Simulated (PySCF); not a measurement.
RuCp(CO)2(NCO), C8H5NO3Ru (singlet state).
Geometry (PBE0-D3(BJ)/def2-SVP, Å), atoms numbered from 1 in this order:
```
atom  x, y, z in Å
Ru1   -0.001    0.136   -0.412
C2     1.168   -0.458    1.425
C3    -0.203   -0.713    1.694
C4    -0.927    0.504    1.618
C5     0.014    1.544    1.296
C6     1.301    0.952    1.180
H7     1.969   -1.194    1.425
H8    -0.644   -1.697    1.846
H9    -1.995    0.628    1.786
H10   -0.212    2.605    1.197
H11    2.230    1.482    0.974
C12    1.308    0.097   -1.733
O13    2.141    0.089   -2.515
C14   -1.120    1.146   -1.506
O15   -1.809    1.798   -2.145
N16   -0.812   -1.593   -1.099
C17   -1.083   -2.283   -2.041
O18   -1.383   -3.025   -2.912
```

The closed-shell ground state was solved at several levels (PySCF, density fitting, gas phase). Atoms past krypton carry effective core potentials; spin–orbit coupling is left out.

```tsv
level	basis functions	total energy (Eh)	HOMO (eV)	LUMO (eV)	gap (eV)	dipole (D)
PBE0/def2-SVPD	323	-682.2015	-6.46	-1.53	4.93	7.81
PBE0/pcSseg-1 (def2-TZVP on Ru)	269	-682.5700	-6.37	-1.53	4.84	7.71
```

Task: What might B3LYP/pcSseg-1 (def2-TZVP on Ru) (269 basis functions) give for the same quantities?

Result: Total energy -683.2721 Eh, HOMO -6.14 eV, LUMO -1.74 eV, gap 4.40 eV, dipole 7.67 D.

Task: Over all these levels, which gives the widest orbital gap and which the narrowest?

Result: PBE0/def2-SVPD (global hybrid, 25 % exact exchange) has the widest, 4.93 eV, and B3LYP/pcSseg-1 (def2-TZVP on Ru) (global hybrid, 20 % exact exchange) the narrowest, 4.40 eV. Functional and basis both differ between the two, so the spread mixes both effects.

Task: How far do the dipole and the HOMO energy spread over the levels?

Result: The dipole runs from 7.67 to 7.81 D (mean 7.73 D) and the HOMO from -6.46 to -6.14 eV.

Wall-clock times with 18 atoms in the input: B3LYP/pcSseg-1 Ru:def2-TZVP NMR shielding, 4.3 min; PBE0/pcSseg-1 Ru:def2-TZVP NMR shielding, 5.9 min; TDDFT PBE0/def2-SVPD, 8 min. They ran on one thread of Intel Xeon at 2.5 GHz. This isn't a like-for-like benchmark. The hosts were shared with other jobs.
